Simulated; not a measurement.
All-electron atom: U LXXXI in [Ne] 3s2 (the NIST ground configuration). Method: non-relativistic Kohn-Sham, LB94 model potential, spin-polarised, spherical densities, point nucleus; relativity is left out, which matters for an element this heavy; computed with a radial shooting solver on a logarithmic mesh with Libxc functionals.

Normalised radial functions P(r) = r R(r), r in bohr:

r,2s,2p,3s
0.001452,0.7553,0.0304,0.3978
0.001802,0.9065,0.0460,0.4774
0.002236,1.0789,0.0695,0.5680
0.002775,1.2703,0.1044,0.6684
0.003444,1.4752,0.1560,0.7755
0.004274,1.6829,0.2313,0.8835
0.005305,1.8755,0.3399,0.9824
0.006584,2.0259,0.4939,1.0572
0.008171,2.0960,0.7076,1.0867
0.01014,2.0369,0.9964,1.0437
0.01259,1.7930,1.3735,0.8972
0.01562,1.3113,1.8438,0.6183
0.01939,0.5594,2.3958,0.1920
0.02406,-0.4485,2.9904,-0.3652
0.02986,-1.6239,3.5524,-0.9838
0.03706,-2.7891,3.9710,-1.5252
0.046,-3.6951,4.1187,-1.7887
0.05755,-4.0949,3.8793,-1.5437
0.07142,-3.8243,3.2581,-0.6952
0.08864,-2.9994,2.3732,0.6253
0.11,-1.9271,1.4486,1.9941
0.1365,-0.9782,0.7106,2.8431
0.1695,-0.3740,0.2661,2.8105
0.2103,-0.1012,0.0713,2.0342
0.261,-0.0179,0.0126,1.0606
0.324,-0.0019,0.0013,0.3798
0.4021,-0.0001,0.0001,0.0870
0.499,0.0000,0.0000,0.0116

2s: eigenvalue -24789 eV, 1 radial node at r = 0.0220 bohr, <r> = 0.0678 bohr, 90 % of the charge inside 0.103 bohr. 2p: eigenvalue -24328 eV, 0 radial nodes, <r> = 0.0571 bohr, 90 % of the charge inside 0.0917 bohr. 3s: eigenvalue -10564.4 eV, 2 radial nodes at r = 0.0210, 0.0805 bohr, <r> = 0.157 bohr, 90 % of the charge inside 0.227 bohr.

Time and hardware: the calculation behind this took 0.07 s of wall time on one thread (processor not recorded).
